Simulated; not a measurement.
Computed with an electronic-structure code on PBE0-D4/def2-TZVP structures; ΔE is electronic, products minus reactants. CCSD(T)/CBS adds triple-zeta CCSD(T) − MP2 to the extrapolated MP2 energy (def2 sets, frozen cores). Functionals use def2-TZVPP. B3LYP here is the variant with VWN-RPA as its local correlation; programs differ in this. For As outer-core shells are correlated without core-valence functions, which leaves a few kJ/mol of doubt a bond. Scalar relativity is left out up to krypton. Each species was taken in one conformer, which may not be the lowest. Close contacts that the SMILES don't draw, and that count in the energies: Cl···B 2.28 Å in `B[SiH2][SiH2]Cl`.

`B[SiH2][AsH]C` + `[AlH2][SiH2]Cl` → `C[AsH][AlH2]` + `B[SiH2][SiH2]Cl`  (redistribution)

| level | ΔE (eV) |
| --- | --- |
| r2SCAN-D4 | -0.26 |
| B3LYP-D4 | -0.15 |
| ωB97X-V | -0.19 |
| r2SCAN | -0.26 |

(1) What does CCSD(T)/CBS give? (Estimate.)

Largest T1 diagnostic among the species: 0.012.

Answers

(1) The calculation gave: -0.20 eV. The listed levels differ from it by -0.06, 0.05, 0.01, -0.06 eV.

The D4 term adds −0.04 eV with B3LYP and −0.02 eV with PBE0; it sums over pairs of atoms, weighted by their polarisabilities, and B3LYP, whose exchange is more repulsive, gets the larger term. In def2-TZVPP, CCSD(T) changes the Hartree–Fock value by −0.37 eV (the triples alone add −0.07 eV) and MP2 changes it by −0.43 eV.

CCSD(T)/CBS has its own doubt, a few kJ/mol and more with outer-core shells, so smaller differences from it don't rank the levels.

Wall-clock times of runs on species here (7 to 12 atoms): PBE0-D4/def2-TZVPP single point (4 runs), 2.3 to 5.5 s each; r2SCAN-D4/def2-TZVPP single point (4 runs), 3.4 to 9 s each; PBE0-D4/def2-TZVP relaxation (4 runs), 16 to 78 s each; CCSD(T)/def2-TZVPP single point (4 runs), 25 s to 6.9 min each. They ran on 2 to 4 threads of Arm Neoverse V1 (where recorded). Some hosts were shared, and the program was a development build.
